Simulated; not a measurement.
Consider the ligand exchange at the Si–S bond: `O[SiH2]S[Si](O)(O)O` + ethanol → `CCO[Si](O)(O)O` + `O[SiH2]S`.

Calculated with an electronic-structure code (gas phase, PBE0-D4/def2-TZVP geometries, no zero-point term in ΔE). CBS: MP2 limit from def2 TZ/QZ plus the TZ coupled-cluster correction, frozen cores. Each species was taken in one conformer, which may not be the lowest.

```json
{"species": "`O[SiH2]S[Si](O)(O)O`", "CCSD/CBS(def2) energy (Eh)": "-1280.47128"}
{"species": "`CCO`", "CCSD/CBS(def2) energy (Eh)": "-154.86045"}
{"species": "`CCO[Si](O)(O)O`", "CCSD/CBS(def2) energy (Eh)": "-670.86599"}
{"species": "`O[SiH2]S`", "CCSD/CBS(def2) energy (Eh)": "-764.48557"}
```

**Question.** Work out ΔE.

**Answer.** ΔE = (-670.86599) + (-764.48557) − (-1280.47128) − (-154.86045) = -0.01983 Eh = -52.1 kJ/mol. CCSD(T)/CBS gives -46.2 kJ/mol.

Largest T1 diagnostic among the species: 0.012.

In def2-TZVPP, CCSD(T) changes the Hartree–Fock value by +25.9 kJ/mol (the triples alone add +5.9 kJ/mol) and MP2 changes it by +31.1 kJ/mol. The D4 term adds +10.1 kJ/mol with B3LYP and +5.1 kJ/mol with PBE0; it sums over pairs of atoms, weighted by their polarisabilities, and B3LYP, whose exchange is more repulsive, gets the larger term.

B3LYP here is the variant with VWN-RPA as its local correlation; programs differ in this.

Wall times of runs on species here (7 to 15 atoms): PBE0-D4/def2-TZVPP single point (4 runs), 2.2 to 4.7 s each on 2 threads, plus one NVIDIA H100 GPU for 2 of the runs; PBE0-D4/def2-TZVP vibrational analysis (2 runs), 63 s to 1.9 min each on 2 threads. They ran on AMD EPYC 7571 or AMD EPYC 7R13 (where recorded). Some hosts and some GPUs were shared, so the times are rough. The program was a development build.
